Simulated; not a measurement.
Lr2+, configuration [Rn] 5f14 7s1. Calculated with a radial shooting solver on a logarithmic mesh with Libxc functionals: scalar-relativistic Kohn-Sham, revPBE, spin-polarised, spherical densities, point nucleus; open shells are filled with parallel spins first (spin-orbit coupling, left out, can overturn this in heavy ions).

Local quantities along the radius. ELF = 1/(1 + alpha^2) is the electron localisation function; alpha = (tau - tau_W)/tau_unif compares the Pauli kinetic energy density with that of the uniform gas (summed over spins); -r V(r) is the screened charge that the Kohn-Sham potential of spin up presents (atomic units); r v_xc is r times the local exchange-correlation potential of spin up (hartree bohr). tau is taken from the large components.

r (bohr),ELF,alpha,-r V(r),r v_xc
0.0005701,1.000,0.01341,102.6,-0.1622
0.0007788,1.000,0.01592,102.5,-0.1781
0.001064,1.000,0.01948,102.2,-0.2013
0.001453,0.999,0.02483,101.9,-0.2326
0.001986,0.999,0.03338,101.5,-0.2718
0.002713,0.998,0.04815,100.9,-0.3180
0.003736,0.994,0.07705,100.1,-0.3700
0.005104,0.982,0.1368,99.08,-0.4205
0.006973,0.929,0.2758,97.75,-0.4638
0.009526,0.730,0.6087,96.04,-0.4932
0.01301,0.412,1.195,93.83,-0.5106
0.01792,0.355,1.347,90.95,-0.5632
0.02448,0.592,0.8305,87.49,-0.7083
0.03345,0.750,0.5774,83.19,-0.8460
0.04569,0.609,0.8016,77.96,-0.8942
0.06243,0.350,1.364,71.75,-0.8956
0.08528,0.566,0.8760,64.69,-1.105
0.1174,0.676,0.6930,56.56,-1.250
0.1604,0.342,1.386,47.97,-1.161
0.2192,0.574,0.8617,39.28,-1.406
0.2995,0.677,0.6909,30.88,-1.508
0.4091,0.299,1.530,23.26,-1.230
0.5589,0.581,0.8492,16.71,-1.422
0.7697,0.569,0.8700,11.02,-1.448
1.052,0.467,1.069,7.091,-1.326
1.437,0.509,0.9822,4.744,-1.202
1.962,0.329,1.427,3.474,-0.9432
2.681,0.180,2.134,2.886,-0.7267
3.663,0.513,0.9745,2.578,-0.5440
5.044,0.872,0.3833,2.454,-0.4506
6.891,0.915,0.3049,2.297,-0.2972

On this mesh the ELF has minima near r = 0.015, 0.062, 0.16, 0.41, 1.1, 2.7 bohr, which separate the shells, and maxima near 0.033 (0.75), 0.10 (0.69), 0.26 (0.70), 0.66 (0.64), 1.4 (0.51), 5.9 (0.92).

Cost: the run behind this took 0.56 s of wall time on one thread (processor not recorded).
